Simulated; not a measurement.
Consider the formal exchange of groups at the Se–C bond: `CB[Se]C` + `[AlH2][SH]` → `CB[Se][AlH][SH]` + CH₄.

Gas-phase electronic energies from the program, PBE0-D4/def2-TZVP geometries. CBS: MP2 limit from def2 TZ/QZ plus the TZ coupled-cluster correction, frozen cores. This one scheme is used for every species. For Se outer-core shells are correlated without core-valence functions, which leaves a few kJ/mol of doubt a bond. Scalar relativity is left out up to krypton. One conformer a species, not always the lowest. Close contacts that the SMILES don't draw, and that count in the energies: H···Al 1.94 Å in `CB[Se][AlH][SH]`.

`CB[Se]C`:

```xyz
11

C    -1.519   -0.393   -1.513
B    -0.274   -0.035   -0.646
Se   -0.322   -0.233    1.247
C     1.465    0.349    1.766
H    -1.825    0.485   -2.095
H    -1.244   -1.152   -2.255
H    -2.386   -0.754   -0.958
H     0.744    0.371   -1.129
H     2.014    0.631    0.871
H     1.378    1.201    2.438
H     1.970   -0.470    2.275
```

`[AlH2][SH]`:

Cartesian coordinates in Å:
```
Al -0.643 -0.104 0.019
S 1.268 0.712 0.682
H -1.909 0.274 0.884
H -0.677 -1.017 -1.270
H 1.960 0.135 -0.316
```

`CB[Se][AlH][SH]`:

Z-matrix (Å, degrees):
```
Al
S 1 2.191
B 1 2.423 2 115.2
Se 1 2.349 2 118.7 3 53.1
H 1 1.573 2 118.6 3 -138.7
H 1 1.942 2 105.4 3 -31.2
H 2 1.344 1 93.5 3 -46.9
C 3 1.551 1 165.8 2 -60.9
H 8 1.090 3 113.5 1 166.3
H 8 1.096 3 109.7 1 44.4
H 8 1.096 3 110.1 1 -71.3
```

CH₄:

```xyz
5

C     0.000    0.000    0.000
H     0.491   -0.111    0.967
H     0.710   -0.226   -0.795
H    -0.357    1.024   -0.111
H    -0.843   -0.687   -0.060
```

```
          species  CCSD(T)/CBS(def2) energy (Eh)
        `CB[Se]C`                    -2505.84508
     `[AlH2][SH]`                     -641.61836
`CB[Se][AlH][SH]`                    -3107.06761
              CH₄                      -40.46206
```

(1) Work out ΔE.

Largest T1 diagnostic among the species: 0.013.

Answers

(1) ΔE = (-3107.06761) + (-40.46206) − (-2505.84508) − (-641.61836) = -0.06623 Eh = -173.9 kJ/mol.

The D4 term adds −7.6 kJ/mol with B3LYP and −4.5 kJ/mol with PBE0; it sums over pairs of atoms, weighted by their polarisabilities, and B3LYP, whose exchange is more repulsive, gets the larger term. From PBE to PBE0 (25 % exact exchange), in def2-TZVPP and without D4, ΔE moves by −3.4 kJ/mol.

B3LYP here is the variant with VWN-RPA as its local correlation; programs differ in this.

Wall-clock times of runs on species here (5 to 11 atoms): PBE0-D4/def2-TZVPP single point (4 runs), 0.25 to 6.5 s each; PBE0-D4/def2-TZVP relaxation (4 runs), 0.85 to 72 s each; PBE0-D4/def2-TZVP vibrational analysis (3 runs), 1.7 s to 2 min each; CCSD(T)/def2-TZVPP single point (4 runs), 0.55 s to 7.1 min each. They ran on 2 to 4 threads of Arm Neoverse V1 or Intel Xeon Platinum 8375C (where recorded). Some hosts were shared, and the program was a development build.
